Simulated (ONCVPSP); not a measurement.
**What the settings do to the ONCV potential of Md (Z = 101)**

Base potential:

mendelevium (Md), optimised norm-conserving Vanderbilt (ONCV), made with ONCVPSP 4.0.1 (PBE, scalar-relativistic). Core [Xe] 4f14, reference 5d10 5f13 6s2 6p6 7s1.5 7p0.5. Waves: 6s+7s: rc 1.65 bohr, ncon 4, nbas 7, qcut 6.4 1/bohr, 2 projectors; 6p+7p: rc 2.80 bohr, ncon 4, nbas 7, qcut 5.6 1/bohr, 2 projectors; 5d: rc 1.00 bohr, ncon 4, nbas 9, qcut 17.8 1/bohr, 1 projector; 5f: rc 1.40 bohr, ncon 4, nbas 9, qcut 14.2 1/bohr, 2 projectors, debl 2.9 Ha. Local part: polynomial inside 0.70 bohr (lpopt 3, dvloc0 4 Ha). Core correction: Teter function, fcfact 3, rcfact 1.7.

All-electron outer shells of the reference configuration (PBE, scalar-relativistic, ld1.x):

```csv
shell,level (eV),outermost node (bohr),outermost maximum (bohr)
5p,-293.21,0.35,0.60
5d,-142.54,0.37,0.67
6s,-63.08,0.65,1.12
6p,-26.31,0.75,1.38
5f,-6.43,0.36,0.81
7s,-4.73,1.47,3.11
7p,-1.26,1.96,4.94
```

Cutoffs, loose and tight: the cutoffs (Ha) at which the residual kinetic energy of the hardest occupied pseudo-wave falls to 1 and 0.1 mHa per electron. They do not see the model core or the augmentation charge, which bear on the density cutoff. Test errors are all-electron minus pseudo excitation energies from the reference, over the configurations 5d10 5f13 6s2 6p6 7s2 7p0; 5d10 5f13 6s2 6p6 7s1 7p0; 5d10 5f13 6s2 6p6 7s0 7p0; 5d9 5f13 6s2 6p6 7s2 7p0. A dash means not determined; rows that change the core or the reference have their own tests.

A true bound ghost makes a file unfit for plane-wave use even where its test errors are small: the radial tests pick states by their node count and pass the ghost by.

```csv
change,outcome,"cutoff, loose","cutoff, tight",bound ghosts,GHOST(+) flags above zero,largest test error (meV)
base,generated,86 Ha,110 Ha,"s, p",s,-327
"all radii but the core radius scaled by about 0.76 (s 1.24, p 2.12, d 0.76, f 1.06 bohr); local potential polynomial inside 0.52 bohr (lpopt 3, dvloc0 4 Ha)","failed: ERROR pspot: first pseudo wave function has node, program will stop",–,–,–,–,–
s: nbas 8,generated,86 Ha,110 Ha,"s, p",none,-324
"core correction Teter function, fcfact 3, rcfact 1.48",generated,86 Ha,110 Ha,"s, p",s,-324
f: qcut 17.7,"failed: ERROR pspot: first pseudo wave function has node, program will stop",–,–,–,–,–
```

Time and hardware: 5 timed runs behind this (2 unconverged or failed) lasted 0.3 to 6.7 s of wall time each (median 6.5 s), on one thread (processor not recorded).
